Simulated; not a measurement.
Values are calculated unless marked as measured or tabulated.
Lv XIV, configuration [Rn] 5f13 6d4 (not the ground configuration). Level of theory: non-relativistic Kohn-Sham, PBE, spin-polarised, spherical densities, point nucleus; open shells are filled with parallel spins first (spin-orbit coupling, left out, can overturn this in heavy ions); relativity is left out, which matters for an element this heavy (a radial shooting solver on a logarithmic mesh with Libxc functionals).

Normalised radial functions P(r) = r R(r), r in bohr:

r	6p up	6d down
0.001816	0.0065	0.0001
0.002422	0.0111	0.0002
0.00323	0.0189	0.0005
0.004309	0.0315	0.0011
0.005747	0.0515	0.0026
0.007665	0.0815	0.0056
0.01022	0.1238	0.0121
0.01353	0.1756	0.0246
0.01804	0.2315	0.0491
0.02406	0.2677	0.0922
0.03209	0.2459	0.1597
0.0428	0.1248	0.2466
0.05709	-0.0971	0.3216
0.07614	-0.3197	0.3153
0.1016	-0.3379	0.1479
0.1344	-0.0290	-0.1616
0.1792	0.4097	-0.4288
0.239	0.4263	-0.3253
0.3188	-0.1818	0.1976
0.4252	-0.7021	0.6310
0.5672	-0.2920	0.3680
0.7564	0.7127	-0.4661
1.009	1.2179	-1.0836
1.335	0.8925	-0.9996
1.78	0.3317	-0.5034
2.375	0.0586	-0.1311
3.167	0.0040	-0.0149

6p up: eigenvalue -276.75 eV, 4 radial nodes at r = 0.0509, 0.137, 0.297, 0.619 bohr, <r> = 1.06 bohr, 90 % of the charge inside 1.47 bohr. 6d down (empty): eigenvalue -215.12 eV, 3 radial nodes at r = 0.117, 0.290, 0.650 bohr, <r> = 1.18 bohr, 90 % of the charge inside 1.65 bohr.

Timing: the run behind this took 0.28 s (wall time) on one thread (processor not recorded).
